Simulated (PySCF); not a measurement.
Predicted microwave data (PBE0/def2-SVPD in PySCF (dipole) on a GFN2-xTB geometry, gas phase) for one isomer of C6H9NO2:

```
Rotational constants : A = 5001, B = 646.4, C = 574.5 MHz
Dipole components    : |μa| = 1.79 D, |μb| = 4.43 D, |μc| = 0.00 D
Inertial defect      : -3.21 u·Å²
κ                    : -0.97
```

**Question.** Which candidate fits, each taken in the one conformer that was computed?
A. `[CH2:1]=[CH:2][NH:3][C:4](=[O:5])/[CH:6]=[CH:7]/[O:8][CH3:9]` with C1–C2–N3–C4 180°, C2–N3–C4–O5 0°, N3–C4–C6–C7 180°, C6–C7–O8–C9 0°
B. `[H]/[N:1]=[CH:2]\[C@H:3]1[CH2:4][O:5][CH2:6][CH2:7][C:8]1=[O:9]` with N1–C2–C3–C4 101°, C2–C3–C4–O5 180°, C3–C4–O5–C6 -62°, C4–O5–C6–C7 61°, O5–C6–C7–C8 -57°
C. `[CH3:1][O:2][C:3](=[O:4])[C@@H:5]1[CH:6]=[N:7][CH2:8][CH2:9]1` with C1–O2–C3–O4 0°, O2–C3–C5–C6 80°

**Answer.** A. It is C=CNC(=O)/C=C/OC, a near-prolate asymmetric top, point group Cs. The candidates at the same level (rigid rotor, commonest isotopes):

```
                SMILES  A (MHz)  B (MHz)  C (MHz)  μa (D)  μb (D)  μc (D)  Δ (u·Å²)  point group                        rotor
      C=CNC(=O)/C=C/OC     5001    646.4    574.5    1.79    4.43    0.00     -3.21           Cs  near-prolate asymmetric top
  COC(=O)[C@@H]1C=NCC1     3090     1207     1089    0.31    1.63    1.36   -118.30           C1               asymmetric top
[H]/N=C\[C@H]1COCCC1=O     2680     1354    987.0    3.08    1.46    1.19    -49.72           C1               asymmetric top
```

`[H]/N=C\[C@H]1COCCC1=O` has B 109 % too high; `COC(=O)[C@@H]1C=NCC1` has C 90 % too high. In the right answer the mirror of this Cs structure is the ab plane, so μc vanishes by symmetry. No structure here is proved a minimum.

Timing: 3 timed runs behind this (TDDFT PBE0/def2-SVPD; inputs of 18 atoms) needed 44 to 95 s of wall time each, on one thread of various Arm Neoverse processors. The hosts were shared with other jobs, which can slow a run.
